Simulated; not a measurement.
Reactions of `CB[SiH]1C[SiH2]1`.

Isolated molecules relaxed with PBE0-D4/def2-TZVP; ΔE leaves out vibrations. CCSD(T)/CBS adds triple-zeta CCSD(T) − MP2 to the extrapolated MP2 energy (def2 sets, frozen cores). This one scheme is used for every species, atoms too. Functionals use def2-TZVPP. Open shells (•) are unrestricted, without spin–orbit coupling. Spin–orbit coupling would lower the free atoms: a little for B, C, Si. One conformer a species, not always the lowest. Close contacts that the SMILES don't draw, and that count in the energies: H···Si 1.63 Å in `O[SiH]1C[SiH2]1`.

```
                                                          reaction  CCSD(T)/CBS(def2) (eV)
               `CB[SiH]1C[SiH2]1` + H₂O → `OB[SiH]1C[SiH2]1` + CH₄                       ?
          `CB[SiH]1C[SiH2]1` + `NCF` → `CBNCF` + `C1[SiH2][SiH2]1`                   -1.03
               `CB[SiH]1C[SiH2]1` + H₂O → `O[SiH]1C[SiH2]1` + `BC`                   -0.17
                `CB[SiH]1C[SiH2]1` + H₂ → `C1[SiH2][SiH2]1` + `BC`                    0.21
                     `CB[SiH]1C[SiH2]1` → B• + 2 C• + 9 H• + 2 Si•                   50.59
              `CB[SiH]1C[SiH2]1` + HCl → `Cl[SiH]1C[SiH2]1` + `BC`                   -0.52
            `CB[SiH]1C[SiH2]1` + `BS` → `BSBC` + `C1[SiH2][SiH2]1`                   -0.36
               `CB[SiH]1C[SiH2]1` + H₂S → `S[SiH]1C[SiH2]1` + `BC`                   -0.20
              `CB[SiH]1C[SiH2]1` + HCl → `ClB[SiH]1C[SiH2]1` + CH₄                       ?
`CB[SiH]1C[SiH2]1` + `O[SiH2]F` → `CBO[SiH2]F` + `C1[SiH2][SiH2]1`                       ?
```

Problem. Fill in the missing values. (An estimate is asked.)

Solution. The calculation gave: `CB[SiH]1C[SiH2]1` + H₂O → `OB[SiH]1C[SiH2]1` + CH₄: -1.02 eV; `CB[SiH]1C[SiH2]1` + HCl → `ClB[SiH]1C[SiH2]1` + CH₄: -0.69 eV; `CB[SiH]1C[SiH2]1` + `O[SiH2]F` → `CBO[SiH2]F` + `C1[SiH2][SiH2]1`: -1.06 eV.

Largest T1 diagnostic: 0.015, for `ClB[SiH]1C[SiH2]1`.

Wall times of runs on species here (2 to 14 atoms): PBE0-D4/def2-TZVPP single point (19 runs), 0.05 to 4.8 s each on 2 to 4 threads; PBE0-D4/def2-TZVP relaxation (19 runs), 0.15 to 63 s each on 2 to 4 threads; CCSD(T)/def2-TZVPP single point (19 runs), 0.1 s to 14 min each on 2 to 4 threads; PBE0-D4/def2-TZVP vibrational analysis (14 runs), 0.15 s to 2.7 min each on 2 threads. They ran on various AMD EPYC, Arm Neoverse and Intel Xeon processors (where recorded). Some hosts were shared, so the times are rough. The program was a development build.
